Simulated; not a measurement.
Program: an electronic-structure code. Geometries: PBE0-D4/def2-TZVP. ΔE: electronic, gas phase. CCSD(T)/CBS adds triple-zeta CCSD(T) − MP2 to the extrapolated MP2 energy (def2 sets, frozen cores). For Ge, Se outer-core shells are correlated without core-valence functions, which leaves a few kJ/mol of doubt a bond. Scalar relativity is left out up to krypton. Each species was taken in one conformer, which may not be the lowest.

`O=[CH][GeH2][SeH]` + `NC(F)[SiH3]` → `O=CNC(F)[SiH3]` + `[GeH3][SeH]`  (substitution at a C–Ge bond)

| species | CCSD/def2-TZVPP energy (Eh) |
| --- | --- |
| `O=[CH][GeH2][SeH]` | -4591.25333 |
| `NC(F)[SiH3]` | -485.06454 |
| `O=CNC(F)[SiH3]` | -598.21764 |
| `[GeH3][SeH]` | -4478.12165 |

Q: Work out ΔE.

A: ΔE = (-598.21764) + (-4478.12165) − (-4591.25333) − (-485.06454) = -0.02142 Eh = -56.2 kJ/mol. CCSD(T)/CBS gives -54.2 kJ/mol.

Largest T1 diagnostic among the species: 0.015.

In def2-TZVPP, CCSD(T) changes the Hartree–Fock value by +13.0 kJ/mol (the triples alone add +0.4 kJ/mol) and MP2 changes it by +10.0 kJ/mol. From PBE to PBE0 (25 % exact exchange), in def2-TZVPP and without D4, ΔE moves by −5.6 kJ/mol.

Wall times of runs on species here (6 to 12 atoms): PBE0-D4/def2-TZVPP single point (4 runs), 2.5 to 4.2 s each; CCSD(T)/def2-TZVPP single point (4 runs), 31 s to 5.6 min each. They ran on 2 to 4 threads of various Arm Neoverse processors. The hosts were shared, and the program was a development build.
